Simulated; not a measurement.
An input meant for HfS2⁻ (charge -1, doublet).

```yaml
crystal:
  periodic: [true, true, true]
  atoms:
    - {symbol: Hf, position_ang: [0.223231, 0.646714, -0.488356]}
    - {symbol: S, position_ang: [-1.864308, 0.093772, -0.004595]}
    - {symbol: S, position_ang: [1.641077, -0.740487, 0.492951]}
basis:
  gaussian: {orbitals: def2-mTZVP}
total_charge: -1
magnetization: {spin_polarized: true, initial_magnetization: 1}
hamiltonian: {xc: {name: wB97M-V}}
```

```sh
$ dft run in.yaml --threads 4 --pin off --events-out ev --progress --plain --max-ram 3916MiB
```

Output, abridged:

```
Error: YAML parse error: error: line 2 column 3: crystal: missing field `lattice` (a structure is typed as `lattice` and `atoms`, a molecule's as `atoms` in Å alone, or read from a run's directory, `checkpoint`)
 --> <input>:2:3
1 | crystal:
2 |   periodic: [true, true, true]
3 |   atoms:
4 |     - {symbol: Hf, position_ang: [0.223231, 0.646714, -0.488356]}
```

Question: What is wrong with this run?

Answer: The species is marked periodic without a cell. The input was rejected before any iteration.

Timing: the calculation behind this (3 atoms in its input) lasted 0.05 s of wall time on 4 threads of AMD EPYC 9R45. The host was shared, so the time is rough. The program was a development build.
